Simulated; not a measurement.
`CB(Cl)CF` + CH₃NH₂ → `CNB(C)Cl` + `CF` at 298.15 K and 1 bar (ligand exchange at a B–C bond).

Calculated with an electronic-structure code (gas phase, PBE0-D4/def2-TZVP geometries, no zero-point term in ΔE). CBS: MP2 limit from def2 TZ/QZ plus the TZ coupled-cluster correction, frozen cores. This one scheme is used for every species. Each species was taken in one conformer, which may not be the lowest.

```csv
species,CCSD(T)/CBS energy (Eh),H − E (kJ/mol),S (J/(mol·K))
`CB(Cl)CF`,-663.52447,207.4,349.4
CH₃NH₂,-95.75281,180.0,240.4
`CNB(C)Cl`,-619.69503,278.0,340.5
`CF`,-139.63461,113.4,222.6
```

H − E and S are ideal-gas, rigid-rotor, harmonic terms from PBE0-D4/def2-TZVP, for one conformer and one mirror image of each species. 1 Eh = 2625.50 kJ/mol, R = 8.31446 J/(mol·K).

Task: By hand: ΔE, ΔH, ΔS and ΔG.

Result: ΔE = (-619.69503) + (-139.63461) − (-663.52447) − (-95.75281) = -0.05236 Eh = -137.5 kJ/mol. Δ(H − E) = 278.0 + 113.4 − 207.4 − 180.0 = 4.0, so ΔH = -133.5 kJ/mol. ΔS = 340.5 + 222.6 − 349.4 − 240.4 = -26.7 J/(mol·K). ΔG = -133.5 − 298.15 × (-26.7)/1000 = -125.5 kJ/mol.

Task: By hand: the equilibrium constant, and the temperature at which ΔG would vanish if ΔH and ΔS stayed fixed.

Result: log₁₀ K = −ΔG/(RT ln 10) = 22.0. ΔG = 0 at ΔH/ΔS = 5000 K, far beyond where these terms or the molecules hold.

ΔH outweighs TΔS. A doubt of 5 kJ/mol in ΔE shifts log₁₀ K by 0.9 here. Other conformers and mirror images would add mixing entropy, several J/(mol·K) or more a flexible species. Modes under 60 cm⁻¹, often nearly free rotors, make the harmonic entropy too high. These are equilibria of isolated gas molecules and say nothing of rates. Largest T1 diagnostic: 0.011 (customary marks: 0.02 for closed shells, 0.045 for open ones).

Wall-clock times of runs on species here (5 to 12 atoms): PBE0-D4/def2-TZVP relaxation (4 runs), 4.2 to 60 s each; PBE0-D4/def2-TZVP vibrational analysis (4 runs), 7.5 s to 2.7 min each. They ran on 2 to 4 threads of Arm Neoverse V2 or Intel Xeon Platinum 8488C (where recorded). Some hosts were shared, so the times are rough. The program was a development build.
